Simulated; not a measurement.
Consider the formal hydrolysis of a Ge–N bond: `C[N](C)[Ge][N](C)C` + H₂O → `C[N](C)[Ge][OH]` + `CNC`.

Program: an electronic-structure code. Geometries: PBE0-D4/def2-TZVP. ΔE: electronic, gas phase. CBS: MP2 limit from def2 TZ/QZ plus the TZ coupled-cluster correction, frozen cores. This one scheme is used for every species. DFT in def2-TZVPP. For Ge outer-core shells are correlated without core-valence functions, which leaves a few kJ/mol of doubt a bond. Scalar relativity is left out up to krypton. Each species was taken in one conformer, which may not be the lowest.

CCSD(T)/CBS gives -26.7 kJ/mol.

Problem. Another level gave -38.5 kJ/mol. Which?
A. r2SCANh/def2-TZVPP
B. revPBE-D4/def2-TZVPP
C. PBE0-D4/def2-TZVPP
D. HF/def2-TZVPP

Solution. A. r2SCANh -38.5, revPBE-D4 -27.0, HF/def2-TZVPP -58.8, PBE0-D4 -31.8 kJ/mol.

Largest T1 diagnostic among the species: 0.014.

From BLYP to BHLYP (50 % exact exchange), in def2-TZVPP and without D4, ΔE moves by +3.2 kJ/mol. Leaving LDA and LC-ωPBE aside and taking each functional with its dispersion term where it has one, the values, not all of them listed here, spread over 14.3 kJ/mol, from B2PLYP to revPBE-D4. LDA lies +15.4 kJ/mol from PBE without D4.

CCSD(T)/CBS has its own doubt, a few kJ/mol and more with outer-core shells, so smaller differences from it don't rank the levels.

Wall-clock times of runs on species here (3 to 19 atoms): revPBE-D4/def2-TZVPP single point (4 runs), 0.2 to 3.8 s each on 2 to 4 threads, plus one NVIDIA H100 GPU for one of the runs; PBE0-D4/def2-TZVP vibrational analysis (3 runs), 0.8 s to 3 min each on 2 to 4 threads. They ran on AMD EPYC 7R13 or Arm Neoverse V2 (where recorded). Some hosts and some GPUs were shared with other jobs. The program was a development build.
